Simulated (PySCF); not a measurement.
This PySCF input asks for the NMR shieldings of SMILES CC(=S)[Se][GeH3], C2H6GeSSe; the geometry comes from GFN2-xTB.

```python
import basis_set_exchange as bse
import numpy as np
from pyscf import gto, dft
from pyscf.prop import nmr

atoms = """
C    -2.243869   -0.038248   -0.024591
C    -0.773783    0.076428    0.174680
S    -0.127799    0.561094    1.591851
Se    0.307166   -0.405894   -1.307837
Ge    2.344093   -0.035334   -0.205842
H    -2.750984    0.813189    0.426478
H    -2.605107   -0.937460    0.478138
H    -2.496635   -0.107258   -1.082504
H     2.482327   -0.962238    0.958524
H     3.396868   -0.359688   -1.231512
H     2.473148    1.398081    0.196653
"""
names = dict.fromkeys(["C", "S", "Se", "Ge", "H"], "pcSseg-1")
basis = {el: gto.basis.parse(bse.get_basis(n, elements=[el], fmt="nwchem")) for el, n in names.items()}
mol = gto.M(atom=atoms, basis=basis, charge=0, verbose=0)
mf = dft.RKS(mol, xc="PBE0")
mf.grids.level = 2
mf.grids.alignment = dft.numint.BLKSIZE   # the property module wants whole blocks of grid points
mf.conv_tol = 1e-9
mf.kernel()

calc = nmr.RKS(mf)   # GIAO
C = mf.mo_coeff
Co = C[:, mf.mo_occ > 0]
resp = mf.gen_response(singlet=True, hermi=2)
def vind(x):   # induced exchange potential for any number of trial vectors
    d = np.einsum("pi,xij,qj->xpq", C, 2 * x.reshape(-1, C.shape[1], Co.shape[1]), Co, optimize=True)
    return np.einsum("xpq,pi,qj->xij", resp(d - d.transpose(0, 2, 1)), C, Co, optimize=True).ravel()
mo1, _ = nmr.rhf.solve_mo1(calc, with_cphf=vind)
sigma = calc.kernel(mo1)
for i, s in enumerate(sigma):   # ppm
    w = np.linalg.eigvalsh((s + s.T) / 2)
    print("%2d %-2s iso %8.1f  s11 %8.1f  s22 %8.1f  s33 %8.1f" % (i, mol.atom_pure_symbol(i), w.mean(), *w))
```

Problem. What does it print?

Solution. 
```
 0 C  iso    142.5  s11    116.9  s22    126.3  s33    184.2
 1 C  iso    -86.0  s11   -240.6  s22   -140.5  s33    123.1
 2 S  iso   -392.4  s11  -1348.7  s22   -315.5  s33    486.9
 3 Se iso   1070.7  s11     40.7  s22    920.5  s33   2251.0
 4 Ge iso   1541.5  s11   1406.4  s22   1584.5  s33   1633.5
 5 H  iso     28.4  s11     24.6  s22     27.3  s33     33.2
 6 H  iso     28.4  s11     25.7  s22     26.4  s33     33.2
 7 H  iso     28.2  s11     23.3  s22     29.0  s33     32.4
 8 H  iso     27.3  s11     20.4  s22     22.1  s33     39.3
 9 H  iso     27.3  s11     20.5  s22     21.5  s33     39.7
10 H  iso     27.3  s11     20.4  s22     22.1  s33     39.3
```

These numbers come from an equivalent density-fitted implementation of the same equations, which agrees with the script to about 0.01 ppm for H and up to a few tenths of a ppm for heavy atoms, so last digits may differ.

Relativistic effects, spin–orbit coupling among them, are left out; they matter for Ge, Se and for the light atoms bonded to it.

Size and cost of the density-fitted run: 170 basis functions, 51 s wall time on 1 thread of an Arm Neoverse N1, shared host; peak memory 0.77 GiB.
